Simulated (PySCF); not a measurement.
**Does the structure fit the spectrum?**

A compound C$_{5}$H$_{4}$O$_{2}$ gives the data below (simulated from a calculation) and was assigned the structure `O=c1ccocc1`.

13C{1H} NMR (computed): δ 182.3 (CH), 160.3 (C), 152.6 (CH), 124.6 (CH), 119.8 (CH).

1H NMR (400 MHz, computed): δ 10.00 (s, 1H), 7.74 (d, J = 4.4 Hz, 1H), 7.69 (d, J = 2.1 Hz, 1H), 6.91 (dd, J = 4.4, 2.1 Hz, 1H).

- structure optimised with GFN2-xTB
- spin–spin couplings from B3LYP/pcJ-1 (without the spin–dipole term)
- GIAO PBE0/pcSseg-1 shieldings
- code: PySCF 2.14
- one conformer, isolated molecule, non-relativistic Hamiltonian

Referencing at the same level of theory: 1H, 13C vs TMS.

Problem. Compare with the shifts computed for the proposed structure, pairing carbons in order of shift.

Solution. Mapped SMILES: `[O:1]=[c:2]1[cH:3][cH:4][o:5][cH:6][cH:7]1`. Each H is labelled by its parent atom.

```csv
atom,computed for proposal,given list,difference
C2,176.8,182.3,-5.5
C4,159.8,160.3,-0.5
C6,159.8,152.6,+7.2
C3,127.7,124.6,+3.1
C7,127.7,119.8,+7.9
```

The rms difference is 5.6 ppm and the largest +7.9 ppm at C7 (unsaturated ring CH). The proposal also would give 3 carbon signals, not 5. The carbon types in order of shift don't match either: C, CH, CH, CH, CH for the proposal against CH, C, CH, CH, CH in the data. The proposal doesn't fit.

Problem. Which isomer fits?

Solution. `O=Cc1ccco1`.

Carbon types of the structure: 1 × C, 4 × CH, which accounts for all hydrogens. δC 182.3: aldehyde carbonyl carbon; low-lying n→π* states of the double bond to the heteroatom give a large paramagnetic term (-237 ppm). δC 160.3: substituted aromatic carbon next to the ring oxygen. δC 124.6, 119.8: aromatic CH. δH 10.00: hydrogen on an aldehyde carbonyl carbon; the formyl region, downfield of aromatic protons. The protons at 7.74 and 6.91 share a coupling of 4.4 Hz (vicinal, an ortho-type coupling).

The data come from this structure; uniqueness wasn't tested.

Multiplet labels drop couplings under 1 Hz and merge nearly equal ones. Unscaled 3J(H,H) at this level run about 10 % above measured values. Shifts are as computed. Against solution values, carbons near 30 ppm lie about +3 ppm off and those near 130 ppm about +5 ppm. Of 1211 compounds with measured shifts, 218 miss one by over three times the rms of a fit or turn the order of signals round; such compounds aren't used in these exercises.

Wall-clock times with 11 atoms in the input: PBE0/pcSseg-1 NMR shielding (2 runs), 10 to 14 s each; B3LYP/pcJ-1 indirect spin-spin coupling, 30 s. They ran on one thread (processor not recorded). The times give a sense of scale, and aren't a controlled comparison.
